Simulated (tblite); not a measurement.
Input of a run (GFN2-xTB geometry optimisation, gas phase (tblite 0.8.0)), started from a force field or distance geometry:
```
{"job": {"kind": "relax", "xc": "GFN2-xTB", "basis": "xTB"}, "charge": 0, "multiplicity": 2}
C      1.934800     0.734300    -1.039600
O      0.848500    -0.157700    -0.912400
C      0.327800    -0.089100     0.402600
C      0.526500    -1.403300     1.051800
C     -1.094500     0.321500     0.271700
C     -1.867200     1.048100     1.147800
N     -3.097300     1.195700     0.620500
O     -3.122000     0.605800    -0.519300
C     -1.954100     0.055200    -0.800600
H      2.296800     0.628300    -2.073300
H      1.528700     1.754700    -0.833100
H      2.660100     0.420000    -0.278900
H      0.873700     0.672800     1.013400
H      1.331200    -1.985300     0.505000
H     -0.367900    -2.031700     1.017200
H      0.884500    -1.259500     2.127000
H     -1.716600    -0.497800    -1.709400
```

Output (eV, eV/Å):
```
step      E/eV     max force
  0    -756.25943    3.598
  1    -756.62261    0.777
  2    -756.66325    0.593
  3    -756.69916    0.434
  4    -756.72298    0.361
  5    -756.74897    0.348
  6    -756.76519    0.271
  7    -756.77583    0.234
  8    -756.78346    0.214
  9    -756.78970    0.204
 10    -756.79464    0.177
 11    -756.79827    0.149
 12    -756.80134    0.174
 13    -756.80441    0.160
 14    -756.80715    0.137
 15    -756.80913    0.084
 16    -756.81050    0.068
 17    -756.81149    0.067
 18    -756.81227    0.068
 19    -756.81304    0.072
 20    -756.81407    0.087
 21    -756.81565    0.115
 22    -756.81779    0.121
 23    -756.82010    0.107
 24    -756.82236    0.101
 25    -756.82472    0.129
 26    -756.82740    0.149
 27    -756.83027    0.123
 28    -756.83281    0.103
 29    -756.83522    0.127
 30    -756.83801    0.146
 31    -756.84095    0.161
 32    -756.84333    0.134
 33    -756.84503    0.107
 34    -756.84635    0.185
 35    -756.84883    0.165
 36    -756.85338    0.109
 37    -756.85692    0.099
 38    -756.85871    0.104
 39    -756.86065    0.098
 40    -756.86285    0.130
 41    -756.86493    0.223
 42    -756.86728    0.150
 43    -756.87121    0.137
 44    -756.87451    0.167
 45    -756.87908    0.140
 46    -756.88332    0.136
 47    -756.88603    0.191
 48    -756.88853    0.141
 49    -756.89082    0.103
 50    -756.89468    0.112
 51    -756.89630    0.092
 52    -756.89802    0.081
 53    -756.89860    0.053
 54    -756.89903    0.056
 55    -756.89936    0.040
 56    -756.89955    0.027
 57    -756.89964    0.026
 58    -756.89974    0.023
 59    -756.89984    0.021
 60    -756.89995    0.025
 61    -756.90003    0.025
 62    -756.90011    0.022
 63    -756.90020    0.024
 64    -756.90031    0.029
 65    -756.90043    0.026
 66    -756.90056    0.027
 67    -756.90071    0.031
 68    -756.90088    0.030
 69    -756.90108    0.035
 70    -756.90127    0.032
 71    -756.90143    0.065
 72    -756.90159    0.040
 73    -756.90179    0.033
 74    -756.90213    0.039
 75    -756.90241    0.041
 76    -756.90305    0.054
 77    -756.90389    0.085
 78    -756.90529    0.122
 79    -756.90736    0.148
 80    -756.90917    0.229
 81    -756.90616    0.296
 82    -756.91482    0.169
 83    -756.91743    0.111
 84    -756.92245    0.175
 85    -756.92842    0.257
 86    -756.93570    0.248
 87    -756.93204    0.421
 88    -756.94261    0.141
 89    -756.94553    0.183
 90    -756.94920    0.203
 91    -756.95171    0.112
 92    -756.95292    0.097
 93    -756.95430    0.101
 94    -756.95531    0.091
 95    -756.95646    0.081
 96    -756.95779    0.079
 97    -756.95864    0.095
 98    -756.95938    0.071
 99    -756.95983    0.054
100    -756.96025    0.051
101    -756.96071    0.049
102    -756.96131    0.049
103    -756.96189    0.052
104    -756.96240    0.069
105    -756.96284    0.062
106    -756.96315    0.040
107    -756.96337    0.034
108    -756.96357    0.034
109    -756.96377    0.033
110    -756.96395    0.033
111    -756.96409    0.025
112    -756.96420    0.020
113    -756.96429    0.021
114    -756.96437    0.025
115    -756.96443    0.020
116    -756.96448    0.015
117    -756.96452    0.019
118    -756.96458    0.022
119    -756.96465    0.024
120    -756.96474    0.026
121    -756.96489    0.034
122    -756.96518    0.043
123    -756.96569    0.049
124    -756.96641    0.065
125    -756.96708    0.055
126    -756.96759    0.034
127    -756.96771    0.055
128    -756.96797    0.027
129    -756.96809    0.021
130    -756.96817    0.014
131    -756.96819    0.010
```

**Question.** Summarise the run.

**Answer.** The energy falls by 0.709 eV over 131 L-BFGS steps, the largest force on an atom goes from 3.60 to 0.010 eV/Å, and the atoms move by 0.568 Å rms after alignment. The bond that changes most is N7–O8 (ends: nitrogen bonded to C and O; oxygen bonded to C and N), which lengthens by 0.085 Å. Bonds longer at the end by more than 0.005 Å: 5 of 17; shorter: 10. Among the angles that change most is O8–C9–H17, from 125.6° to 117.5°. Among the dihedrals that turn most is C1–O2–C3–C4, from -116° to -165°. The energy rose by more than 1e-5 eV at steps 81 and 87. The first step brought 51 % of the lowering.

**Question.** What are the final bond lengths?

**Answer.** C1–O2 1.405 Å, O2–C3 1.413 Å, C3–C4 1.530 Å, C3–C5 1.498 Å, C5–C6 1.413 Å, C6–N7 1.279 Å, N7–O8 1.369 Å, O8–C9 1.343 Å, C5–C9 1.370 Å, C1–H10 1.088 Å, C1–H11 1.096 Å, C1–H12 1.097 Å, C3–H13 1.104 Å, C4–H14 1.086 Å, C4–H15 1.086 Å, C4–H16 1.086 Å, C9–H17 1.072 Å. Numbering counts from 1 in the input's order; the species is `CO[C@H](C)c1[c]noc1` [radical].

On Arm Neoverse V1, one thread, shared host with 32 logical CPUs at a one-minute load of 19, this took 0.86 s.

Its GFN2-xTB frequencies are all real (lowest 38 cm⁻¹).

One conformer stands for the species.

These are computed values.
